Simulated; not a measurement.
Calculated with an electronic-structure code (gas phase, PBE0-D4/def2-TZVP geometries, no zero-point term in ΔE). CBS: MP2 limit from def2 TZ/QZ plus the TZ coupled-cluster correction, frozen cores. This one scheme is used for every species. DFT in def2-TZVPP. B3LYP here is the variant with VWN-RPA as its local correlation; programs differ in this. HSE06 is defined as in plane-wave codes. Elements past krypton have def2 core potentials. For Te outer-core shells are correlated without core-valence functions, which leaves a few kJ/mol of doubt a bond. Scalar relativity is left out up to krypton. Each species was taken in one conformer, which may not be the lowest.

Consider the formal exchange of groups at a Te–Zn bond: `[CH3][Zn][Te]C` + `BF` → `C[Te]BF` + `[CH3][ZnH]`.

`[CH3][Zn][Te]C`:

Cartesian coordinates in Å:
```
C -2.426 0.918 0.087
Zn -0.499 0.874 0.350
Te 1.966 0.824 0.693
C 2.288 -1.116 -0.205
H -2.669 1.041 -0.971
H -2.885 -0.007 0.443
H -2.865 1.753 0.640
H 3.358 -1.302 -0.137
H 1.748 -1.881 0.347
H 1.985 -1.103 -1.248
```

`BF`:

```xyz
4

B    -0.009    0.048   -0.012
F     0.224   -1.209    0.306
H     0.839    0.636   -0.620
H    -1.054    0.525    0.326
```

`C[Te]BF`:

Cartesian coordinates in Å:
```
C 0.272 -1.250 0.589
Te 0.885 0.785 0.863
B -0.326 1.550 -0.717
F -0.324 2.841 -0.995
H -0.425 -1.280 -0.246
H 1.147 -1.856 0.370
H -0.214 -1.599 1.497
H -1.015 0.809 -1.361
```

`[CH3][ZnH]`:

Cartesian coordinates in Å:
```
C -0.242 0.140 -0.650
Zn 0.422 -0.244 1.133
H -0.532 1.190 -0.744
H 0.520 -0.065 -1.407
H -1.118 -0.471 -0.884
H 0.951 -0.550 2.552
```

Question: Is it downhill or uphill in electronic energy at CCSD(T)/CBS, and by how much? (Estimate.)

Answer: the program gave: Uphill: ΔE = +63.2 kJ/mol.

Question: What do these levels give: CAM-B3LYP-D4, PBE, B3LYP, HSE06, HF/def2-SVP, CCSD/def2-SVP? (Best estimate.)

Answer: The calculation gave: CAM-B3LYP-D4 56.5, PBE 43.6, B3LYP 57.9, HSE06 53.4, HF/def2-SVP 90.0, CCSD/def2-SVP 68.9 kJ/mol.

Largest T1 diagnostic among the species: 0.014.

From BLYP to BHLYP (50 % exact exchange), in def2-TZVPP and without D4, ΔE moves by +16.0 kJ/mol. In def2-TZVPP, CCSD(T) changes the Hartree–Fock value by −33.3 kJ/mol (the triples alone add −4.5 kJ/mol) and MP2 changes it by −28.9 kJ/mol. Leaving LDA and LC-ωPBE aside and taking each functional with its dispersion term where it has one, the values, not all of them listed here, spread over 34.1 kJ/mol, from B97M-V to BHLYP-D4. LDA lies −11.9 kJ/mol from PBE without D4.

Wall times of runs on species here (4 to 10 atoms): PBE0-D4/def2-TZVPP single point (4 runs), 0.3 to 2.7 s each on 2 to 4 threads; CAM-B3LYP-D4/def2-TZVPP single point (4 runs), 0.4 to 3.3 s each on 2 to 4 threads; B3LYP-D4/def2-TZVPP single point (4 runs), 0.45 to 4.1 s each on 2 to 4 threads; CCSD(T)/def2-SVP single point (2 runs), 0.2 to 5.5 s each on 2 threads; PBE0-D4/def2-TZVP relaxation (4 runs), 1.9 to 88 s each on 2 to 4 threads; PBE0-D4/def2-TZVP vibrational analysis (4 runs), 2.1 s to 2.1 min each on 2 to 4 threads. They ran on Arm Neoverse V2 or Intel Xeon Platinum 8488C (where recorded). Some hosts were shared with other jobs. The program was a development build.
